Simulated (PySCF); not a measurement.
O, charge -1, doublet. Base run: DF-CAMB3LYP/aug-cc-pVDZ in PySCF.

Here is a job for PySCF.
```python
from pyscf import gto, scf, dft
import numpy

mol = gto.Mole()
mol.atom = '''
    O     0.00000000    0.00000000    0.00000000
'''
mol.basis = 'aug-cc-pvdz'
mol.charge = -1
mol.spin = 1
mol.verbose = 4
mol.build()
print('smallest overlap eigenvalue', numpy.linalg.eigvalsh(mol.intor('int1e_ovlp'))[0])

mf = dft.UKS(mol)
mf.xc = 'camb3lyp'
mf = mf.density_fit(auxbasis='def2-universal-jkfit')
mf.kernel()
```

The base run was repeated with changes; each row names its change, and settings that it needs were set with it.

| change | ΔE vs base (mEh) | basis functions | orbitals kept | SCF cycles |
|---|---|---|---|---|
| base | 0.000 | 23 | 23 | 9 |
| remove_linear_dep_ threshold = 1e-6 | 0.000 | 23 | 23 | 9 |
| remove_linear_dep_ threshold = 1e-5 | 0.000 | 23 | 23 | 9 |
| uncontracted = on (with mol.basis = 'unc-aug-cc-pvdz') | -3.093 | 35 | 35 | 10 |
| remove_linear_dep_ threshold = 1e-2 | 0.000 | 23 | 23 | 9 |
| remove_linear_dep_ threshold = 1e-8 | 0.000 | 23 | 23 | 9 |
| remove_linear_dep_ threshold = 1e-3 | 0.000 | 23 | 23 | 9 |
| cart = on | -1.228 | 25 | 25 | 9 |
| remove_linear_dep_ threshold = 1e-4 | 0.000 | 23 | 23 | 9 |

Open shells are given as the SCF converged; they aren't shown to be the lowest states, and a large step between rows can be another state.
